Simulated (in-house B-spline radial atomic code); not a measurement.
## Ionising Fm X (Fm9+) with different functionals

Computed with an all-electron radial atomic-structure program (B-spline basis): scalar-relativistic (spin-free X2C) Hamiltonian, Fermi nucleus of rms radius 5.88517 fm, spin-polarised at highest spin, spherical fractional occupations for the functionals, the average over the highest-spin determinants for Hartree-Fock. The ionisation energy is the difference of two self-consistent energies, [Rn] 5f5 → [Rn] 5f4, without Breit or QED terms; ε is the level of the shell that loses the electron (its least bound occupied spin orbital). There is no spin-orbit coupling in this Hamiltonian.

Hybrids are left out here: with spherical fractional occupations of an open shell their exact exchange keeps a self-interaction that integer-occupation calculations don't have.

```json
{"method": "Hartree-Fock", "rung": "Hartree-Fock", "ΔSCF (eV)": "162.60", "-ε(5f) (eV)": "164.70"}
{"method": "LDA VWN5", "rung": "LDA", "ΔSCF (eV)": "164.29", "-ε(5f) (eV)": "153.14"}
{"method": "LDA PW92", "rung": "LDA", "ΔSCF (eV)": "164.28", "-ε(5f) (eV)": "153.13"}
{"method": "LDA exchange-only", "rung": "LDA", "ΔSCF (eV)": "162.36", "-ε(5f) (eV)": "151.25"}
{"method": "PBE", "rung": "GGA", "ΔSCF (eV)": "164.14", "-ε(5f) (eV)": "153.01"}
{"method": "PBEsol", "rung": "GGA", "ΔSCF (eV)": "?", "-ε(5f) (eV)": "?"}
{"method": "BLYP", "rung": "GGA", "ΔSCF (eV)": "163.75", "-ε(5f) (eV)": "152.62"}
{"method": "RPBE", "rung": "GGA", "ΔSCF (eV)": "?", "-ε(5f) (eV)": "?"}
{"method": "PW91", "rung": "GGA", "ΔSCF (eV)": "164.21", "-ε(5f) (eV)": "153.07"}
{"method": "BP86", "rung": "GGA", "ΔSCF (eV)": "164.18", "-ε(5f) (eV)": "153.04"}
{"method": "AM05", "rung": "GGA", "ΔSCF (eV)": "164.18", "-ε(5f) (eV)": "153.03"}
{"method": "OLYP", "rung": "GGA", "ΔSCF (eV)": "165.11", "-ε(5f) (eV)": "153.94"}
{"method": "TPSS", "rung": "meta-GGA", "ΔSCF (eV)": "164.13", "-ε(5f) (eV)": "153.01"}
{"method": "SCAN", "rung": "meta-GGA", "ΔSCF (eV)": "164.07", "-ε(5f) (eV)": "153.00"}
{"method": "r2SCAN", "rung": "meta-GGA", "ΔSCF (eV)": "164.67", "-ε(5f) (eV)": "153.62"}
{"method": "M06-L", "rung": "meta-GGA", "ΔSCF (eV)": "164.76", "-ε(5f) (eV)": "153.70"}
{"method": "revTPSS", "rung": "meta-GGA", "ΔSCF (eV)": "164.14", "-ε(5f) (eV)": "153.02"}
```

Task: What does RPBE give?

Result: ΔSCF 164.13 eV, and -ε(5f) = 152.99 eV.

Task: What does PBEsol give?

Result: ΔSCF 164.15 eV, and -ε(5f) = 153.01 eV.

Task: How do they compare with the NIST value?

Result: NIST lists 162 eV ± 2.2 (tabulated theory, ground level to ground level). Errors run from +0.36 to +3.11 eV; all lie within about twice that uncertainty, so the table can't rank the methods. Hartree-Fock also lacks correlation.

Run times: 17 timed runs behind this needed 0.34 to 4.1 s of wall time each (median 0.41 s), on one thread (processor not recorded).
